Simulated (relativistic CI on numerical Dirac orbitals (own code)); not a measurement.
These numbers are calculated, not measured: Dirac-Coulomb-Breit CI, separate exchange-only KLI orbitals for each configuration, model QED (radiative potential, 1s self-energy scaled to tabulated hydrogen-like ionisation energies up to Z = 110 and extrapolated), unscaled Slater integrals (own radial code, finite nucleus).

Configurations in the expansion (outside the closed core [Ar] 3d10): 4s²4p⁶4d⁸, 4s²4p⁶4d⁷4f, 4s²4p⁵4d⁹, 4s²4p⁵4d⁸4f, 4s4p⁶4d⁹, 4s4p⁶4d⁸4f, 4s²4p⁶4d⁷5s, 4s²4p⁶4d⁶4f5s, 4s²4p⁶4d⁷5p, 4s²4p⁵4d⁸5s, 4s²4p⁶4d⁷5f, 4s²4p⁶4d⁶5s5p, 4p⁶4d⁹4f, 4s²4p⁶4d⁷6p, 4s4p⁶4d⁸5p, 4p⁶4d⁹5p, 4p⁶4d¹⁰, 4p⁵4d¹⁰4f, 4p⁶4d⁹5s, 4p⁵4d¹⁰5s, 4p⁵4d⁹4f5s. Double excitations out of closed p, d and f shells are left out; levels of such configurations are missing from the list, as are those of other unlisted configurations, and high levels can miss mixing partners.

At this charge energies of transitions that change n are usually good to better than 1 %, and those within a shell (Δn = 0) to a few per cent.

Outline of the computed level scheme of Fl LXXI. Lowest level of each configuration: 4s²4p⁶4d⁸ ³F4 at 0.000 eV; 4s²4p⁶4d⁷4f ³G°4 at 383.939 eV; 4s²4p⁵4d⁹ ³F°4 at 516.427 eV.

Some strong electric-dipole decays among the lowest 45 levels: 4s²4p⁶4d⁷4f ³G°5 → 4s²4p⁶4d⁸ ³F4 (1.9e+12 s⁻¹); 4s²4p⁶4d⁷4f ³F°3 → 4s²4p⁶4d⁸ ¹D2 (1.7e+12 s⁻¹); 4s²4p⁶4d⁷4f ³D°1 → 4s²4p⁶4d⁸ ¹S0 (1.2e+12 s⁻¹); 4s²4p⁵4d⁹ ¹D°2 → 4s²4p⁶4d⁸ ¹D2 (1.0e+12 s⁻¹); 4s²4p⁶4d⁷4f ³F°4 → 4s²4p⁶4d⁸ ³F4 (9.5e+11 s⁻¹); 4s²4p⁶4d⁷4f ³P°1 → 4s²4p⁶4d⁸ ¹D2 (7.1e+11 s⁻¹); 4s²4p⁵4d⁹ ³F°4 → 4s²4p⁶4d⁸ ³F4 (5.7e+11 s⁻¹); 4s²4p⁶4d⁷4f ³D°2 → 4s²4p⁶4d⁸ ¹D2 (5.1e+11 s⁻¹).

LS names give the leading component of a level, which can be under half, so a name can repeat, a term be missing and a line seem to break the LS rules.

Time and hardware: the run behind this needed 2.1 s of wall time on one thread of Intel Xeon 6975P-C (Granite Rapids). The host was shared with other jobs.
